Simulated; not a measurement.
One start relaxed at several levels (unnamed code in def2-TZVP; correlated levels with the program's default frozen cores; PBE unrestricted, r2SCAN unrestricted, B3LYP (VWN5) unrestricted, PBE0 unrestricted, CCSD(T) unrestricted): H2N (charge +1), multiplicity 1.

```xyz
3

N     -0.0013     0.4041     0.0111
H     -0.8406    -0.2187    -0.0004
H      0.8418    -0.1853    -0.0107
```
Charge +1, spin multiplicity 1.

CCSD(T) started from a stationary point reached with PBE0/def2-TZVP. Bonds are judged by distance (1.2 times the sum of covalent radii, 1.32 for bridging hydrogen, 1.5 where pieces are held stiffly; atoms across a flat four-ring of two O, N, S or halogen bridges, and doubly bridged s-block atoms, are not joined).

The multiplicity alone is fixed; the levels may sit in different spatial states.

```
level         first stationary point  lowering from it (kcal/mol)  final structure  point group  N–H bonds (Å)  lowest mode (cm⁻¹)  rough cost (core-s, shared machine)
------------  ----------------------  ---------------------------  ---------------  -----------  -------------  ------------------  -----------------------------------
PBE                          minimum                          0.0       same bonds          C2v          1.048                 624                                   10
r2SCAN                       minimum                          0.0       same bonds          C2v          1.036                 523                                   20
B3LYP (VWN5)                 minimum                          0.0       same bonds          C2v          1.041                 654                                   10
PBE0                         minimum                          0.0       same bonds          C2v          1.038                 645                                   10
CCSD(T)                      minimum                          0.0       same bonds          C2v     (withheld)          (withheld)       200 (from a pre-relaxed start)
```

Problem. Estimate the withheld CCSD(T) entries.

Solution. 
- CCSD(T), N–H bonds (Å): 1.035
- CCSD(T), lowest mode (cm⁻¹): 720

PBE: At this level the state lies 15.4 kcal/mol above the end found at multiplicity 3.
PBE: With <S²> = 0.97, this M_S = 0 solution mixes singlet and triplet and is not a pure singlet.
r2SCAN: At this level the state lies 14.6 kcal/mol above the end found at multiplicity 3.
r2SCAN: With <S²> = 1.00, this M_S = 0 solution mixes singlet and triplet and is not a pure singlet.
B3LYP (VWN5): At this level the state lies 14.8 kcal/mol above the end found at multiplicity 3.
B3LYP (VWN5): With <S²> = 0.96, this M_S = 0 solution mixes singlet and triplet and is not a pure singlet.
PBE0: At this level the state lies 16.5 kcal/mol above the end found at multiplicity 3.
PBE0: With <S²> = 0.98, this M_S = 0 solution mixes singlet and triplet and is not a pure singlet.
CCSD(T): At this level the state lies 8.68 kcal/mol above the end found at multiplicity 3.
CCSD(T): With <S²> = 1.00 for the reference, this M_S = 0 solution mixes singlet and triplet and is not a pure singlet.
